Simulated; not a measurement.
Es37+, 62 electrons, occupied as [Kr] 4d10 4f14 5s2.

Method: Dirac Kohn-Sham, AM05, spin-unpolarised, spherical densities, point nucleus; computed with a radial shooting solver on a logarithmic mesh with Libxc functionals.

Energy parts (Ry):
total: -66633.2020
kinetic: 86051.0580
electron-nucleus: -170273.0968
Hartree: 18559.1626
exchange-correlation: -970.3258

Orbitals (lengths in bohr, moments of r in powers of bohr; r(max) is where P^2 peaks):
orbital,occ.,eigenvalue (Ry),r(max),<r^2>,<r^4>,small-component weight
1s1/2,2,-10300.01,0.007038,0.0002106,1.305e-07,1.52e-01
2s1/2,2,-2052.730,0.04317,0.003063,0.00001700,3.64e-02
2p1/2,2,-1986.495,0.03012,0.002075,9.505e-06,3.65e-02
2p3/2,4,-1578.096,0.04002,0.003231,0.00002056,2.99e-02
3s1/2,2,-595.1740,0.1224,0.01985,0.0006006,1.27e-02
3p1/2,2,-565.3127,0.1127,0.01769,0.0005023,1.26e-02
3p3/2,4,-468.9912,0.1322,0.02368,0.0008770,1.06e-02
3d3/2,4,-423.5960,0.1009,0.01756,0.0005418,1.05e-02
3d5/2,6,-404.9094,0.1059,0.01913,0.0006319,1.01e-02
4s1/2,2,-219.7303,0.2701,0.08913,0.01131,4.83e-03
4p1/2,2,-206.0015,0.2653,0.08782,0.01122,4.72e-03
4p3/2,4,-179.2408,0.3014,0.1120,0.01801,3.98e-03
4d3/2,4,-157.9832,0.2871,0.1078,0.01750,3.78e-03
4d5/2,6,-153.1142,0.2970,0.1148,0.01974,3.62e-03
4f5/2,6,-125.2419,0.2459,0.1005,0.01678,3.30e-03
4f7/2,8,-123.8510,0.2500,0.1035,0.01771,3.23e-03
5s1/2,2,-108.4270,0.5277,0.3132,0.1326,2.04e-03
5p1/2,0,-102.3336,0.5341,0.3233,0.1425,1.97e-03
5p3/2,0,-93.23856,0.5907,0.3882,0.2042,1.75e-03
6s1/2,0,-65.31294,0.8993,0.8298,0.9078,1.13e-03

The highest occupied level is 5s1/2 at -1475.2 eV. For comparison, the ionisation energy in NIST's Atomic Spectra Database is 1480 eV (theoretical). In exact Kohn-Sham theory the highest level is minus the ionisation energy, but local and semilocal functionals leave it too shallow, through self-interaction and a potential that decays too fast; potentials with the right tail come closer. Summed over all electrons, <r^2> = 4.357 bohr^2, which gives a Langevin (diamagnetic) susceptibility term of -3.45 x 10^-6 cm^3/mol. The density falls to 0.001 e/bohr^3 at r = 1.15 bohr.

Time and hardware: the run behind this took 0.19 s of wall time on one thread (processor not recorded).
